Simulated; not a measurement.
Two members of one family (Series SiX4), computed with an electronic-structure code in the gas phase. Binding counts from free atoms in the multiplicity of their measured ground term, without zero-point energy. A dash marks a value that wasn't run or was left out as unsound. The structures are stationary points that may keep the symmetry of their start. Remarks come from the PBE and PBE0 runs and from stability tests at other levels; not every state was tested. HOMO above LUMO (over both spins in singlets and doublets, within one spin in higher multiplets; at PBE or PBE0), or a gap under 0.15 eV within one spin, warns that the state may not be the lowest or that an electron is smeared out.

First: Si(NH2)4 (singlet, charge 0, r2SCAN-D4/def2-SVP geometry).

```xyz
13

Si    0.000    0.000    0.000
N    -0.234   -0.864   -1.485
H    -1.129   -0.790   -1.958
H     0.133   -1.807   -1.564
N    -0.655    1.562   -0.372
H    -0.412    1.996   -1.256
H    -0.708    2.258    0.366
N     1.668   -0.315    0.355
H     2.350   -0.234   -0.393
H     2.055    0.029    1.228
N    -0.778   -0.383    1.501
H    -1.776   -0.217    1.593
H    -0.514   -1.235    1.986
```

| level | HOMO (eV) | LUMO (eV) | gap (eV) | vertical IE (eV) | vertical triplet (eV) | binding per atom (eV) |
| --- | --- | --- | --- | --- | --- | --- |
| PBE-D4/def2-SVP | -4.82 | 0.76 | 5.58 | – | – | 3.73 |
| PBE-D4/def2-TZVP | -5.30 | 0.02 | 5.32 | 8.17 | 5.36 | 3.78 |
| r2SCAN-D4/def2-TZVP | -5.61 | 0.73 | 6.34 | – | 5.87 | 3.68 |
| PBE0-D4/def2-SVP | -6.38 | 1.64 | 8.03 | – | – | 3.65 |
| PBE0-D4/def2-TZVP | -6.75 | 0.83 | 7.59 | 8.71 | 6.16 | 3.69 |

Remarks: gap within one spin near zero at PBE or PBE0 (+1 doublet), gap within one spin near zero at PBE or PBE0 (triplet).

Second: Si(NCO)4 (singlet, charge 0, r2SCAN-D4/def2-SVP geometry).

Cartesian coordinates in Å:
```
Si 0.000 0.000 0.000
N 0.715 1.069 -1.105
C 1.207 1.825 -1.899
O 1.688 2.562 -2.670
N 1.031 -0.210 1.330
C 1.750 -0.372 2.281
O 2.450 -0.527 3.203
N -0.265 -1.496 -0.751
C -0.436 -2.561 -1.283
O -0.603 -3.596 -1.802
N -1.480 0.638 0.527
C -2.521 1.107 0.902
O -3.535 1.562 1.267
```

Question: Estimate how these quantities change from the first to the second (second minus first).

Answer: 
```
              level  Δ HOMO (eV)  Δ LUMO (eV)  Δ gap (eV)  Δ vertical IE (eV)  Δ vertical triplet (eV)  Δ binding per atom (eV)
    PBE-D4/def2-SVP        -2.68        -2.05        0.64                   –                        –                     2.43
   PBE-D4/def2-TZVP        -2.42        -1.59        0.83                1.83                     0.63                     2.30
r2SCAN-D4/def2-TZVP        -2.44        -2.02        0.41                   –                     0.44                     2.06
   PBE0-D4/def2-SVP        -2.62        -2.03        0.58                   –                        –                     2.17
  PBE0-D4/def2-TZVP        -2.38        -1.45        0.94                2.01                        –                     2.06
```

Remarks: gap within one spin near zero at PBE or PBE0 (+1 doublet), gap within one spin near zero at PBE or PBE0 (triplet).

Wall times with 13 atoms in the input: PBE-D4/def2-SVP single point (2 runs), 2.7 to 2.8 s each on 2 to 4 threads; PBE0-D4/def2-SVP single point (2 runs), 3.8 to 4.9 s each on 2 to 4 threads; PBE-D4/def2-TZVP single point (7 runs), 2.4 to 13 s each on 2 to 4 threads, plus one NVIDIA H100 GPU for 4 of the runs; PBE0-D4/def2-TZVP single point (7 runs), 2.2 to 27 s each on 2 to 4 threads, plus one NVIDIA H100 GPU for 4 of the runs; r2SCAN-D4/def2-TZVP single point (4 runs), 2.2 to 40 s each on 2 to 4 threads, plus one NVIDIA H100 GPU for 2 of the runs; r2SCAN-D4/def2-SVP relaxation (2 runs), 21 to 43 s each on 2 to 4 threads, plus one NVIDIA H100 GPU for one of the runs. They ran on 2 to 4 threads of AMD EPYC 7R13 or Intel Xeon at 2.5 GHz, plus one NVIDIA H100 GPU for 11 of the runs. Launch command of the longest: `dft run in.yaml --threads 4 --pin off --events-out ev --progress --plain --max-ram 4787MiB`. This isn't a like-for-like benchmark. The hosts and some GPUs were shared, and the program was a development build.
